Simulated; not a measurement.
The numbers below are computed, except where a source is named.
Neutral beryllium, 4 electrons, occupied as [He] 2s2. Level of theory: scalar-relativistic Kohn-Sham, BLYP, spin-polarised, spherical densities, finite nucleus; Fermi nuclear charge, rms radius 2.519 fm (a radial shooting solver on a logarithmic mesh with Libxc functionals).

Normalised radial functions P(r) = r R(r), r in bohr:

r,2s
0.02105,0.0585
0.02354,0.0647
0.02612,0.0711
0.02899,0.0779
0.03216,0.0854
0.03569,0.0934
0.0396,0.1019
0.04394,0.1111
0.04875,0.1208
0.0541,0.1311
0.06003,0.1420
0.06714,0.1541
0.0745,0.1658
0.08266,0.1778
0.09172,0.1899
0.1018,0.2019
0.1129,0.2136
0.1253,0.2246
0.139,0.2348
0.1543,0.2436
0.1712,0.2507
0.19,0.2554
0.2125,0.2574
0.2358,0.2556
0.2616,0.2497
0.2903,0.2391
0.3221,0.2232
0.3574,0.2013
0.3965,0.1731
0.44,0.1381
0.4882,0.0963
0.5417,0.0476
0.6059,-0.0121
0.6724,-0.0735
0.746,-0.1396
0.8278,-0.2092
0.9185,-0.2803
1.019,-0.3509
1.131,-0.4187
1.255,-0.4816
1.392,-0.5373
1.545,-0.5828
1.714,-0.6151
1.918,-0.6329
2.128,-0.6324
2.361,-0.6155
2.62,-0.5832
2.907,-0.5376
3.225,-0.4816
3.579,-0.4187
3.971,-0.3526
4.406,-0.2870
4.889,-0.2250
5.469,-0.1655
6.068,-0.1188
6.733,-0.0813
7.471,-0.0528
8.29,-0.0325
9.198,-0.0188

2s: eigenvalue -5.468 eV, 1 radial node at r = 0.593 bohr, <r> = 2.60 bohr, 90 % of the charge inside 4.17 bohr.

Cost: the calculation behind this took 0.08 s on one thread (processor not recorded).
